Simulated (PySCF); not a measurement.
Which is lower?

Two relaxed structures of CH$_{3}$NSSi, closed shell (PBE0-D4/def2-TZVP; forces vanish, vibrations not checked).

A:

| atom | x (Å) | y (Å) | z (Å) |
| --- | --- | --- | --- |
| N1 | -0.5040 | 0.0975 | -0.7207 |
| C2 | -0.4837 | -0.8423 | 0.2426 |
| Si3 | 0.6978 | 0.5688 | 0.4311 |
| S4 | -1.2543 | -2.2194 | 0.5745 |
| H5 | 2.1112 | 0.5050 | -0.0024 |
| H6 | 0.4099 | 1.7605 | 1.2597 |
| H7 | -1.0861 | 0.1403 | -1.5474 |

B:

```
atom    x (Å)    y (Å)    z (Å)
  N1   0.6050   0.0453   1.0946
  C2   0.7827   0.4403   2.1489
 Si3  -0.1641  -0.5186  -0.6432
  S4  -2.0896  -0.1223  -0.5427
  H5   0.4059  -1.8908  -0.5392
  H6   0.8090   0.2928  -1.4264
  H7   0.9200   0.8177   3.1413
```

PySCF 2.14 with density fitting (its default auxiliary sets; JK sets also for MP2 and CCSD(T)); basis: def2-TZVPP; cores frozen in the correlated methods. B3LYP uses VWN-RPA correlation.

Problem. Which structure is lower at CCSD(T), and by how much? (To be estimated.)

Solution. Computed: B, by 0.704 eV (electronic energy, against the other). By their contacts, A is CH₃NSSi ([S][C]1[NH][SiH2]1) and B is CH₃NSSi ([CH][N][SiH2][S]).

All methods give the same order:

| method | E(B) − E(A) (eV) |
| --- | --- |
| PBE-D4 | -0.260 |
| r2SCAN-D4 | -0.369 |
| PBE0-D4 | -0.300 |
| B3LYP-D4 | -0.509 |
| wB97M-V | -0.538 |
| HF | -0.987 |
| MP2 | -0.734 |
| CCSD | -0.766 |
| CCSD(T) | -0.704 |

No T1 diagnostic of these runs exceeds 0.019.

Labels in which every atom is bracketed show which atoms are joined, not bond orders.

For scale, one of the runs: CCSD(T)/def2-TZVPP, 188 basis functions, launched by `OMP_NUM_THREADS=2 python run.py`. Hardware: 2 CPU threads of a Oxide Virtual Turin-like, shared host. Wall time 6.6 min; peak host memory 1.9 GiB.
